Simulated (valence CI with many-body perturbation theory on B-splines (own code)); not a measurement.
U XI: calculated level list

Computed by configuration interaction combined with many-body perturbation theory (CI+MBPT): four valence electrons over a frozen Dirac-Fock core [Xe] 4f14 5d10, radial functions for each j: 8 s, 8 p, 9 d, 9 f, 6 g, 3 h, 2 i, with the one-electron correlation potential Σ1 (screened to all orders), the two-electron term Σ2, the three-electron term Σ3, Breit, model QED; selected single and double excitations, second order for the rest, scaled by the run's own slope (own B-spline code, finite nucleus).

No measured spectrum was set against this ion. As an estimate, levels hold to about 250 cm⁻¹ or 0.2 % of their energy and the worst to 1 %, as in measured heavy ions of charge 2 to 7; those with d or f electrons hold less well. Core correlation moves these levels by up to 20000 cm⁻¹, and in measured spectra 5 to 20 % of such shifts remained as error; rates that hang on mixing are uncertain with them.

Levels 1 to 45 of 67, with energies above the lowest level, (6s^2 6p1/2^2) J=0. "Leading %" is the weight of the configuration and term that name the level; weights of strongly mixed levels are sums over their largest components and can fall short, so below about 35 % the name and the second component can differ from the true leading terms, or belong to a minority configuration. In the jj column 3d3/2^4 stands for four electrons in 3d with j = 3/2.

| No. | Configuration | Term | J | E (cm⁻¹) | Leading % | Second component | Leading jj |
| --- | --- | --- | --- | --- | --- | --- | --- |
| 1 | 6s2.6p2 | 3P | 0 | 0 | 72 | 27 % 6s2.6p2 1S | 6s^2 6p1/2^2 (98 %) |
| 2 | 6s2.6p2 | 3P | 1 | 99335 | 99 |  | 6s^2 6p1/2 6p3/2 (99 %) |
| 3 | 6s2.6p2 | 1D | 2 | 105900 | 59 | 36 % 6s2.6p2 3P | 6s^2 6p1/2 6p3/2 (95 %) |
| 4 | 5f.6s2.6p | 3G | 3 | 142760 | 70 | 21 % 5f.6s2.6p 1F | 5f5/2 6s^2 6p1/2 (99 %) |
| 5 | 5f.6s2.6p | 3F | 2 | 152590 | 51 | 24 % 5f.6s2.6p 1D | 5f5/2 6s^2 6p1/2 (94 %) |
| 6 | 5f.6s2.6p | 3D | 3 | 155460 | 47 | 33 % 5f.6s2.6p 3F | 5f7/2 6s^2 6p1/2 (98 %) |
| 7 | 5f.6s2.6p | 3G | 4 | 158110 | 45 | 28 % 5f.6s2.6p 3F | 5f7/2 6s^2 6p1/2 (98 %) |
| 8 | 6s2.6p2 | 3P | 2 | 212970 | 59 | 36 % 6s2.6p2 1D | 6s^2 6p3/2^2 (95 %) |
| 9 | 6s2.6p2 | 1S | 0 | 231140 | 70 | 27 % 6s2.6p2 3P | 6s^2 6p3/2^2 (96 %) |
| 10 | 5f.6s2.6p | 3F | 3 | 249000 | 38 | 34 % 5f.6s2.6p 1F | 5f5/2 6s^2 6p3/2 (95 %) |
| 11 | 5f.6s2.6p | 3G | 4 | 254980 | 48 | 45 % 5f.6s2.6p 3F | 5f5/2 6s^2 6p3/2 (59 %) |
| 12 | 5f.6s2.6p | 3D | 2 | 256670 | 50 | 40 % 5f.6s2.6p 3F | 5f5/2 6s^2 6p3/2 (96 %) |
| 13 | 5f.6s2.6p | 3D | 1 | 261450 | 98 |  | 5f5/2 6s^2 6p3/2 (98 %) |
| 14 | 5f.6s2.6p | 3G | 5 | 261700 | 98 |  | 5f7/2 6s^2 6p3/2 (98 %) |
| 15 | 5f.6s2.6p | 3D | 3 | 261830 | 50 | 27 % 5f.6s2.6p 1F | 5f7/2 6s^2 6p3/2 (95 %) |
| 16 | 5f.6s2.6p | 1G | 4 | 266580 | 65 | 24 % 5f.6s2.6p 3F | 5f7/2 6s^2 6p3/2 (57 %) |
| 17 | 6s.6p3 | 3P° | 2 | 267470 | 40 | 38 % 6s.6p3 5S° | 6s 6p1/2^2 6p3/2 (92 %) |
| 18 | 5f.6s2.6p | 1D | 2 | 276210 | 61 | 28 % 5f.6s2.6p 3D | 5f7/2 6s^2 6p3/2 (92 %) |
| 19 | 6s.6p3 | 3D° | 1 | 292170 | 41 | 20 % 6s.6p3 1P° | 6s 6p1/2^2 6p3/2 (89 %) |
| 20 | 5f2.6s2 | 3H | 4 | 300080 | 91 | 6 % 5f2.6s2 1G | 5f5/2^2 6s^2 (92 %) |
| 21 | 5f2.6s2 | 3F | 2 | 306700 | 90 | 8 % 5f2.6s2 1D | 5f5/2^2 6s^2 (79 %) |
| 22 | 5f2.6s2 | 3H | 5 | 306970 | 98 |  | 5f5/2 5f7/2 6s^2 (98 %) |
| 23 | 5f.6s.6p2 | 5G° | 2 | 308300 | 44 | 32 % 5f.6s.6p2 3F° | 5f5/2 6s 6p1/2^2 (91 %) |
| 24 | 5f2.6s2 | 3F | 3 | 311900 | 98 |  | 5f5/2 5f7/2 6s^2 (98 %) |
| 25 | 5f.6s.6p2 | 5G° | 3 | 312060 | 26 | 22 % 5f.6s.6p2 3F° | 5f5/2 6s 6p1/2^2 (79 %) |
| 26 | 5f2.6s2 | 3F | 4 | 312700 | 54 | 38 % 5f2.6s2 1G | 5f5/2 5f7/2 6s^2 (90 %) |
| 27 | 5f2.6s2 | 3H | 6 | 313330 | 95 |  | 5f7/2^2 6s^2 (69 %) |
| 28 | 5f2.6s2 | 1G | 4 | 321500 | 51 | 43 % 5f2.6s2 3F | 5f7/2^2 6s^2 (93 %) |
| 29 | 5f.6s.6p2 | 3F° | 4 | 322010 | 28 | 26 % 5f.6s.6p2 5D° | 5f7/2 6s 6p1/2^2 (93 %) |
| 30 | 5f2.6s2 | 1D | 2 | 324560 | 52 | 38 % 5f2.6s2 3P | 5f5/2 5f7/2 6s^2 (73 %) |
| 31 | 5f2.6s2 | 3P | 0 | 325000 | 93 | 5 % 5f2.6s2 1S | 5f5/2^2 6s^2 (76 %) |
| 32 | 5f2.6s2 | 3P | 1 | 328030 | 98 |  | 5f5/2 5f7/2 6s^2 (98 %) |
| 33 | 5f2.6s2 | 1I | 6 | 328350 | 95 |  | 5f5/2 5f7/2 6s^2 (69 %) |
| 34 | 5f.6s.6p2 | 3G° | 3 | 332780 | 34 | 22 % 5f.6s.6p2 1F° | 5f7/2 6s 6p1/2^2 (79 %) |
| 35 | 5f2.6s2 | 3P | 2 | 334240 | 60 | 35 % 5f2.6s2 1D | 5f7/2^2 6s^2 (88 %) |
| 36 | 6s2.6p.6d | 3F° | 2 | 349600 | 66 | 19 % 6s2.6p.6d 1D° | 6s^2 6p1/2 6d3/2 (89 %) |
| 37 | 6s.6p3 | 5S° | 2 | 355190 | 39 | 34 % 6s.6p3 3D° | 6s 6p1/2 6p3/2^2 (76 %) |
| 38 | 5f2.6s2 | 1S | 0 | 362240 | 91 | 5 % 5f2.6s2 3P | 5f7/2^2 6s^2 (75 %) |
| 39 | 6s.6p3 | 3D° | 3 | 367610 | 53 | 19 % 6s2.6p.6d 3F° | 6s 6p1/2 6p3/2^2 (53 %) |
| 40 | 6s2.6p.6d | 3D° | 1 | 370430 | 51 | 21 % 6s2.6p.6d 1P° | 6s^2 6p1/2 6d3/2 (85 %) |
| 41 | 6s2.6p.6d | 3P° | 2 | 382930 | 30 | 19 % 6s2.6p.6d 3D° | 6s^2 6p1/2 6d5/2 (64 %) |
| 42 | 6s2.6p.6d | 3F° | 3 | 385400 | 32 | 24 % 6s.6p3 3D° | 6s^2 6p1/2 6d5/2 (46 %) |
| 43 | 6s.6p3 | 3P° | 0 | 388250 | 89 |  | 6s 6p1/2 6p3/2^2 (89 %) |
| 44 | 5f.6s.6p2 | 5G° | 3 | 395600 | 35 | 14 % 5f.6s.6p2 5D° | 5f5/2 6s 6p1/2 6p3/2 (72 %) |
| 45 | 6s.6p3 | 3P° | 1 | 395660 | 24 | 18 % 6s.6p3 3D° | 6s 6p1/2 6p3/2^2 (56 %) |

The ionisation energy to 6s2.6p 2P°_1/2 of the next ion comes out as 158.66 eV (NIST: 158 ± 2.4 eV (theoretical)). All 67 levels together are meant to be complete up to 436180 cm⁻¹.

Run time: a run of the calculation behind this took 7.8 min of wall time on one thread of Intel Xeon at 2.3 GHz. The host was shared with other jobs.
